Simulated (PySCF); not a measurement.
Identify the unknown among the candidates.

All candidates are C3H8B (charge -1).

* 1H NMR: chemical shifts (computed TMS as zero) by class: 6.68 (1 H), 5.09 (1 H), 1.78 (3 H), 1.11 (3 H) ppm [GIAO PBE0/pcSseg-1]
* Couplings: largest of the computed one-bond spin–spin couplings (means over like bonds): 13C–1H +147.2, 13C–1H +128.4 (×3), 13C–1H +125.6, 11B–1H +88.7 (×3), 13C–13C +66.7, 13C–11B +56.8, 13C–13C +49.5 Hz [B3LYP/pcJ-1, spin–dipole term left out for some pairs]
* Rotational structure: rotational constants A, B, C: 15.485, 4.848, 3.898 GHz [PBE0-D3(BJ)/def2-SVP]
* NMR, other nuclei: isotropic shieldings of nuclei other than C and H, by class: 140 (1 B) ppm [GIAO PBE0/pcSseg-1]
* 13C NMR: chemical shifts (computed TMS as zero) by class: 172.6 (1 C), 118.8 (1 C), 18.5 (1 C) ppm [GIAO PBE0/pcSseg-1]

Gas-phase values; electronic properties from PySCF, density fitting. Levels stand in brackets. Isolated species at its PBE0-D3(BJ)/def2-SVP geometry, gas phase. No diffuse functions stand in pcJ-1 and pcSseg-1, which bears on an anion's orbital energies. NMR classes are plain means over equivalent atoms (diastereotopic ones count apart unless rotation or inversion swaps them), as if these changed places fast.

Question: Which candidate is it?
A. `[BH3-]/C=C/C`
B. `C=C[BH2-]C`
C. `[BH3-]/C=C\C`
D. `[BH3-]C(=C)C`
E. `[BH3-]C1CC1`

Answer: C. It is `[BH3-]/C=C\C`. Numbering: `[BH3-:1]/[CH:2]=[CH:3]\[CH3:4]`. 3 carbons fall into 3 classes; from least to most shielded: alkene CH carbon [C2] (172.6 ppm), alkene CH carbon [C3] (118.8 ppm), allylic carbon [C4] (18.5 ppm). Hydrogen classes from least to most shielded: 1 H on an alkene CH carbon, C2 (6.68 ppm), 1 H on an alkene CH carbon, C3 (5.09 ppm), 3 H on an allylic carbon, C4 (1.78 ppm, a mean of values up to 2.4 ppm apart in this geometry), 3 H on a four-coordinate boron, B1 (1.11 ppm). The other shieldings belong to: 140 ppm, four-coordinate boron [B1]. The couplings run between: +147.2 Hz, alkene CH carbon [C3] and its hydrogen; +128.4 Hz, allylic carbon [C4] and its hydrogen (with 2 like pairs); +125.6 Hz, alkene CH carbon [C2] and its hydrogen; +88.7 Hz, four-coordinate boron [B1] and its hydrogen (with 2 like pairs); +66.7 Hz, alkene CH carbon [C2] and alkene CH carbon [C3]; +56.8 Hz, alkene CH carbon [C2] and four-coordinate boron [B1]; +49.5 Hz, alkene CH carbon [C3] and allylic carbon [C4]. The optimised geometry has point group Cs and is an asymmetric top.

The others, at the same levels:
- `C=C[BH2-]C` fails: its computed 13C shifts are 186.7 (1 C), 108.8 (1 C), 7.2 (1 C) ppm, 1H shifts are 7.01 (1 H), 4.83 (1 H), 4.59 (1 H), 1.64 (2 H), -0.51 (3 H) ppm and rotational constant A is 21.249 GHz (against 15.485 GHz).
- `[BH3-]C(=C)C` fails: its computed 13C shifts are 186.0 (1 C), 106.7 (1 C), 34.0 (1 C) ppm, 1H shifts are 4.47 (1 H), 4.41 (1 H), 1.65 (3 H), 1.17 (3 H) ppm and rotational constant A is 9.021 GHz (against 15.485 GHz).
- `[BH3-]C1CC1` fails: it has 2 carbon classes against 3; its computed 13C shifts are 7.8 (2 C), 5.5 (1 C) ppm, 1H shifts are 0.75 (3 H), -0.34 (2 H), -0.61 (2 H), -0.65 (1 H) ppm and smallest rotational constant is 5.281 GHz (against 3.898 GHz).
- `[BH3-]/C=C/C` fails: its computed 13C shifts are 174.7 (1 C), 117.3 (1 C), 26.2 (1 C) ppm, rotational constant A is 32.975 GHz (against 15.485 GHz) and smallest rotational constant is 3.345 GHz (against 3.898 GHz).

Each candidate is one conformer, not necessarily the lowest. Dipoles, sizes and rotational constants follow the conformer. The torsions of the flexible species, by atom-mapped SMILES:
- `[CH2:1]=[CH:2][BH2-:3][CH3:4]`: C1–C2–B3–C4 -125°

Wall times with 12 atoms in the input: PBE0/pcSseg-1 NMR shielding (4 runs), 4.9 to 6.4 s each; PBE0-D3(BJ)/def2-SVP geometry optimisation (4 runs), 9.5 to 13 s each; B3LYP/pcJ-1 indirect spin-spin coupling, 12 s. They ran on one thread (processor not recorded). This isn't a like-for-like benchmark.
